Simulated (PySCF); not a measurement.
hydrogen fluoride (HF), SMILES F. Atoms are numbered in the order given.

```xyz
2

F      0.0000     0.0000    -0.0921
H      0.0000     0.0000     0.8289
```
Charge 0, spin multiplicity 1.

Geometry: PBE0-D3(BJ)/def2-TZVPD.

Level of theory: PBE0/def2-TZVPD (PySCF).

Atomic charges (e):

```
atom    IAO  meta-Löwdin
----  -----  -----------
F1    -0.47          ___
H2     0.47          ___
```

**Question.** Complete the blanks. (The exact figures need the calculation; the answer reports its results.)

**Answer.** 
- F1, meta-Löwdin: -0.44
- H2, meta-Löwdin: 0.44
